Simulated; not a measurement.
Species: neutral moscovium. Configuration: [Rn] 5f14 6d10 7s2 7p3 (a chosen configuration; the ground configuration is not known). Calculated with a radial shooting solver on a logarithmic mesh with Libxc functionals: non-relativistic Kohn-Sham, PBE, spin-polarised, spherical densities, point nucleus; open shells are filled with parallel spins first (spin-orbit coupling, left out, can overturn this in heavy ions); relativity is left out, which matters for an element this heavy.

Normalised radial functions P(r) = r R(r), r in bohr:

```
   r/bohr * 7s down (the largest magnitude, 0.712, reaches the edge; | marks zero)
  0.00115                             |*
 0.001349                             |*
 0.001583                             |*
 0.001858                             |*
 0.002198                             |*
 0.002579                             | *
 0.003027                             | *
 0.003552                             | *
 0.004168                             | *
 0.004892                             | *
 0.005787                             | *
 0.006791                             | *
 0.007969                             | *
 0.009352                             | *
  0.01097                             | *
  0.01288                             |*
  0.01511                             *
  0.01788                             *
  0.02098                            *|
  0.02462                           * |
  0.02889                          *  |
   0.0339                         *   |
  0.03979                          *  |
  0.04707                          *  |
  0.05523                            *|
  0.06481                             |*
  0.07606                             |  *
  0.08926                             |    *
   0.1047                             |    *
   0.1239                             |  *
   0.1454                             *
   0.1706                         *   |
   0.2002                       *     |
    0.235                       *     |
   0.2758                          *  |
   0.3262                             |  *
   0.3828                             |       *
   0.4492                             |        *
   0.5272                             |     *
   0.6186                           * |
    0.726                    *        |
    0.852               *             |
    1.008                 *           |
    1.183                        *    |
    1.388                             |     *
    1.629                             |               *
    1.911                             |                       *
    2.243                             |                          *
    2.653                             |                         *
    3.114                             |                     *
    3.654                             |                *
    4.288                             |          *
    5.032                             |      *
    5.905                             |  *
    6.985                             |*
    8.197                             |*
    9.619                             *
    11.29                             *
```

7s down: eigenvalue -9.182 eV, 6 radial nodes at r = 0.0166, 0.0605, 0.145, 0.301, 0.598, 1.28 bohr, <r> = 2.71 bohr, 90 % of the charge inside 3.94 bohr.

The run behind this took 0.27 s (wall time) on one thread of Arm Neoverse V2. The host was shared, so the time is rough.
